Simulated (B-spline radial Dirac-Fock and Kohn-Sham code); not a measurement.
**Two-hole binding energies of Hs⁷⁺**

System: the Hs⁷⁺ ion, 1s2 2s2 2p6 3s2 3p6 3d10 4s2 4p6 4d10 4f14 5s2 5p6 5d10 5f14 6s2 6p6 6d1 (predicted ground configuration).

The run's input, task.json:

```json
{"items": [{
  "Z": 108,
  "q": 7,
  "cfg": [[1, 0, 2], [2, 0, 2], [2, 1, 6], [3, 0, 2], [3, 1, 6], [3, 2, 10], [4, 0, 2], [4, 1, 6], [4, 2, 10], [4, 3, 14], [5, 0, 2], [5, 1, 6], [5, 2, 10], [5, 3, 14], [6, 0, 2], [6, 1, 6], [6, 2, 1]],
  "A": 269,
  "rrms": 5.9666,
  "do": ["binding", "quiet", "double"]
}]}
```

Launch: `python xray_run.py task.json out`

The computed values come from a radial finite-basis atomic code: ΔSCF Dirac-Fock with Breit, self-energy and vacuum polarisation, finite nucleus, configuration average. U is the two-hole binding energy less the two single-hole energies, the effective repulsion of the holes after relaxation. Each two-hole energy is an average over J within one jj subconfiguration.

```tsv
holes	E(a) (eV)	E(b) (eV)	E(ab) (eV)	U (eV)
1s⁻²	173130.9	173130.9	349107.8	2846.0
1s⁻¹ 2p3/2⁻¹	173130.9	25089.8	?	?
1s⁻¹ 3p1/2⁻¹	173130.9	8904.1	182316.4	281.4
2s⁻¹ 2p3/2⁻¹	34865.0	25089.8	60313.9	359.1
2p1/2⁻¹ 3s⁻¹	33807.3	9395.6	43391.0	188.2
2s⁻¹ 3d3/2⁻¹	34865.0	6053.5	41100.0	181.5
2p1/2⁻¹ 3p3/2⁻¹	33807.3	6799.5	40776.6	169.8
2p3/2⁻¹ 3p1/2⁻¹	25089.8	8904.1	34186.7	192.8
2p3/2⁻¹ 3d3/2⁻¹	25089.8	6053.5	31324.8	181.5
2p3/2⁻¹ 3d5/2⁻¹	25089.8	5680.9	30934.6	163.9
3p1/2⁻²	8904.1	8904.1	17956.7	148.5
3d3/2⁻²	6053.5	6053.5	12241.9	134.9
4f5/2⁻²	963.7	963.7	1980.7	53.4
5p3/2⁻²	496.1	496.1	1020.8	28.6
```

Question: Give the missing two-hole energy and U.

Answer: E(ab) = 198779.1 eV and U = 558.4 eV.

Run: 70 s of CPU time on 1 thread of AMD EPYC 7R43 64-Core Processor (shared host), peak memory 0.64 GiB.
